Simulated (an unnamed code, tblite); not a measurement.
Series BeMeX: vertical IE (eV) at several levels, gas phase, relaxed structures; the unnamed code, xTB through tblite. Core potentials for I in the def2 sets, no spin–orbit coupling. Raw xTB energies of ions are shifted by several eV. The structures are stationary points that may keep the symmetry of their start. Remarks come from the PBE and PBE0 runs and from stability tests at other levels; not every state was tested. HOMO above LUMO (over both spins in singlets and doublets, within one spin in higher multiplets; at PBE or PBE0), or a gap under 0.15 eV within one spin, warns that the state may not be the lowest or that an electron is smeared out.

```
              species               state             geometry  GFN1-xTB  PBE-D4/def2-TZVP  r2SCAN-D4/def2-TZVP  PBE0-D4/def2-TZVP                                                    remarks
     BeMeBr (CH3BeBr)  singlet to doublet    PBE0-D4/def2-TZVP     15.03             10.65                10.83              11.02  gap within one spin near zero at PBE or PBE0 (+1 doublet)
     BeMeCl (CH3BeCl)  singlet to doublet    PBE0-D4/def2-TZVP     15.30             11.05                11.18              11.40  gap within one spin near zero at PBE or PBE0 (+1 doublet)
   BeMe(CN) (C2H3BeN)  singlet to doublet  r2SCAN-D4/def2-TZVP     15.29             11.27                11.43              11.76                                                          –
   BeMe(CCH) (C3H4Be)  singlet to doublet    PBE0-D4/def2-TZVP     14.86             10.22                10.28              10.52  gap within one spin near zero at PBE or PBE0 (+1 doublet)
   BeMe(NH2) (CH5BeN)  singlet to doublet  r2SCAN-D4/def2-TZVP     14.34              9.58                 9.58               9.73  gap within one spin near zero at PBE or PBE0 (+1 doublet)
 BeMe(SiH3) (CH6BeSi)  singlet to doublet  r2SCAN-D4/def2-TZVP     13.72              9.58                 9.64               9.79                                                          –
BeMe(SeMe) (C2H6BeSe)  singlet to doublet   r2SCAN-D4/def2-SVP     13.66              8.76                 8.79               8.80  gap within one spin near zero at PBE or PBE0 (+1 doublet)
 BeMe(vinyl) (C3H6Be)  singlet to doublet    PBE0-D4/def2-TZVP     14.36              9.78                 9.82              10.02  gap within one spin near zero at PBE or PBE0 (+1 doublet)
      BeMeEt (C3H8Be)  singlet to doublet      PBE-D4/def2-SVP     14.17              9.43                 9.50               9.73                                                          –
 BeMe(NMe2) (C3H9BeN)  singlet to doublet      PBE-D4/def2-SVP     13.35              8.17                 8.08               8.19                                                          –
```

Question: Estimate the rows for BeMeI (CH3BeI) (singlet to doublet, r2SCAN-D4/def2-TZVP geometry); BeMe(OH) (CH4BeO) (singlet to doublet, PBE-D4/def2-TZVP geometry); BeMe(CF3) (C2H3BeF3) (singlet to doublet, PBE0-D4/def2-SVP geometry); BeMe(OMe) (C2H6BeO) (singlet to doublet, r2SCAN-D4/def2-TZVP geometry).

Answer: 
```tsv
species	state	geometry	GFN1-xTB	PBE-D4/def2-TZVP	r2SCAN-D4/def2-TZVP	PBE0-D4/def2-TZVP	remarks
BeMeI (CH3BeI)	singlet to doublet	r2SCAN-D4/def2-TZVP	14.61	10.00	10.14	10.26	gap within one spin near zero at PBE or PBE0 (+1 doublet)
BeMe(OH) (CH4BeO)	singlet to doublet	PBE-D4/def2-TZVP	15.26	10.77	10.84	11.08	gap within one spin near zero at PBE or PBE0 (+1 doublet)
BeMe(CF3) (C2H3BeF3)	singlet to doublet	PBE0-D4/def2-SVP	15.57	10.63	10.80	11.17	–
BeMe(OMe) (C2H6BeO)	singlet to doublet	r2SCAN-D4/def2-TZVP	14.74	9.99	10.11	10.42	gap within one spin near zero at PBE or PBE0 (+1 doublet)
```

Over the 14 species that have every level, the mean is 14.59 at GFN1-xTB, 9.99 at PBE-D4/def2-TZVP, 10.07 at r2SCAN-D4/def2-TZVP, 10.28 at PBE0-D4/def2-TZVP.

Time and hardware: 189 timed runs behind this (inputs of 6 to 14 atoms), on 1 to 4 threads of various AMD EPYC, Arm Neoverse and Intel Xeon processors. For example: PBE0-D4/def2-TZVP relaxation in the unnamed code (4 runs, 6 to 10 atoms), 2.2 to 29 s each on 4 threads; PBE0-D4/def2-TZVP single point in the unnamed code (42 runs, 6 to 14 atoms), 0.4 to 34 s each on 2 to 4 threads; r2SCAN-D4/def2-TZVP relaxation in the unnamed code (5 runs, 6 to 10 atoms), 2.1 to 8 s each on 4 threads; PBE-D4/def2-SVP relaxation in the unnamed code (2 runs, 12 to 14 atoms), 4.1 to 12 s each on 2 to 4 threads; r2SCAN-D4/def2-SVP relaxation in the unnamed code (10 atoms), 20 s on 4 threads. The times give a sense of scale, and aren't a controlled comparison. The hosts were shared with other jobs. The unnamed code was a development build.
